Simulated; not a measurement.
`F[SiH2]S[SiH2]F` → 2 F• + 4 H• + S• + 2 Si•  (atomization)

Program: an electronic-structure code. Geometries: PBE0-D4/def2-TZVP. ΔE: electronic, gas phase. CCSD(T)/CBS is the MP2 limit (def2-TZVPP, def2-QZVPP) plus CCSD(T) − MP2 in def2-TZVPP, frozen cores. This one scheme is used for every species, atoms too. For atomizations the MP2-based limit and the directly extrapolated one differ by several kJ/mol either way, and by 10 to 25 for some Ge, Se and Sn compounds, so smaller differences from it don't rank the levels. DFT in def2-TZVPP. B3LYP here is the variant with VWN-RPA as its local correlation; programs differ in this. No spin–orbit coupling; open shells (•) take unrestricted orbitals. Spin–orbit coupling would lower the free atoms: a little for F, S, Si. Each species was taken in one conformer, which may not be the lowest.

CCSD(T)/CBS gives +3154.8 kJ/mol.

Question: Another level gave +3072.5 kJ/mol. Which?
A. LC-ωPBE/def2-TZVPP
B. B3LYP/def2-TZVPP
C. r2SCAN0-D4/def2-TZVPP
D. BHLYP-D4/def2-TZVPP

Answer: B. B3LYP 3072.5, LC-ωPBE 3096.6, BHLYP-D4 3045.5, r2SCAN0-D4 3089.7 kJ/mol.

Question: What do rigid-rotor, harmonic-oscillator terms from PBE0-D4/def2-TZVP frequencies (298.15 K, 1 bar) make of the CCSD(T)/CBS value? (Best estimate.)

Answer: The calculation gave: ΔZPE = -113.4 kJ/mol, ΔH = +3075.1 kJ/mol, ΔS = 921 J/(mol·K), ΔG = +2800.4 kJ/mol. Open shells count their whole term as degenerate. Modes under 50 cm⁻¹ make the entropy rough.

Largest T1 diagnostic among the species: 0.012.

The D4 term adds +37.9 kJ/mol with B3LYP and +19.7 kJ/mol with PBE0; it sums over pairs of atoms, weighted by their polarisabilities, and B3LYP, whose exchange is more repulsive, gets the larger term. From PBE to PBE0 (25 % exact exchange), in def2-TZVPP and without D4, ΔE moves by −38.7 kJ/mol: exact exchange takes away binding that semilocal exchange gives to molecules.

Wall times of runs on species here (9 atoms): LC-wPBE/def2-TZVPP single point, 2.5 s; BHLYP-D4/def2-TZVPP single point, 3.1 s; r2SCAN0-D4/def2-TZVPP single point, 5.5 s; MP2/def2-QZVPP single point, 18 s; PBE0-D4/def2-TZVP vibrational analysis, 2 min; CCSD(T)/def2-TZVPP single point, 2.2 min. They ran on 4 threads of Arm Neoverse V2. The hosts were shared with other jobs. The program was a development build.
